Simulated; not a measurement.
Exchange energies: the exact (Fock) value of the Kohn-Sham orbitals and density-functional approximations, in hartree. Species: N3+ [He] 2s2; Cl2+ [Ne] 3s2 3p3; Mc [Rn] 5f14 6d10 7s2 7p3; Pd35+ [Ne] 3s1; Zn+ [Ar] 3d10 4s1. All-electron calculation, non-relativistic Kohn-Sham, exchange-only PBE, spin-polarised, spherical densities, point nucleus. Program: a radial shooting solver on a logarithmic mesh with Libxc functionals. Every spin shell is full or empty, so the densities are truly spherical. Functionals are evaluated on that one density, not self-consistently.

[
 {"functional": "exact", "N3+": "-5.12264", "Cl2+": "-26.8791", "Mc": "-620.386", "Pd35+": "-77.3142", "Zn+": "-69.2669"},
 {"functional": "LDA", "N3+": "-4.4697", "Cl2+": "-24.763", "Mc": "-600.18", "Pd35+": "-71.216", "Zn+": "-65.339"},
 {"functional": "PBE", "N3+": "-5.0752", "Cl2+": "-26.731", "Mc": "-618.15", "Pd35+": "-76.695", "Zn+": "-69.207"},
 {"functional": "revPBE", "N3+": "-5.1369", "Cl2+": "-26.841", "Mc": "-618.53", "Pd35+": "-77.038", "Zn+": "-69.361"},
 {"functional": "PW91", "N3+": "-5.0919", "Cl2+": "-26.843", "Mc": "-620.36", "Pd35+": "-77.020", "Zn+": "-69.510"},
 {"functional": "PW86", "N3+": "-5.1616", "Cl2+": "-27.006", "Mc": "-617.06", "Pd35+": "-77.385", "Zn+": "-69.610"},
 {"functional": "OPTX", "N3+": "-5.1224", "Cl2+": "-26.898", "Mc": "-634.44", "Pd35+": "-77.390", "Zn+": "-69.976"},
 {"functional": "WC", "N3+": "-4.9699", "Cl2+": "-26.454", "Mc": "-616.87", "Pd35+": "-75.963", "Zn+": "-68.761"},
 {"functional": "AM05", "N3+": "-4.6073", "Cl2+": "-25.026", "Mc": "-601.04", "Pd35+": "-72.012", "Zn+": "-65.710"},
 {"functional": "SOGGA", "N3+": "-4.8475", "Cl2+": "-25.937", "Mc": "-610.52", "Pd35+": "-74.502", "Zn+": "-67.609"},
 {"functional": "B86b", "N3+": "-5.1192", "Cl2+": "-26.898", "Mc": "-619.97", "Pd35+": "-77.169", "Zn+": "-69.560"},
 {"functional": "G96", "N3+": "-5.1164", "Cl2+": "-26.901", "Mc": "-623.14", "Pd35+": "-77.331", "Zn+": "-69.704"},
 {"functional": "TPSS", "N3+": "-5.1491", "Cl2+": "-26.931", "Mc": "-617.06", "Pd35+": "-77.274", "Zn+": "-69.480"},
 {"functional": "SCAN", "N3+": "-5.1052", "Cl2+": "-26.952", "Mc": "-619.91", "Pd35+": "-77.470", "Zn+": "-69.594"},
 {"functional": "Tao-Mo", "N3+": "-5.1575", "Cl2+": "-26.834", "Mc": "-615.12", "Pd35+": "-76.894", "Zn+": "-69.075"},
 {"functional": "TASK", "N3+": "-4.9754", "Cl2+": "-26.078", "Mc": "-610.40", "Pd35+": "-75.254", "Zn+": "-67.586"}
]

Timing: 5 timed runs behind this took 0.07 to 0.32 s of wall time each (median 0.1 s), on one thread (processor not recorded).
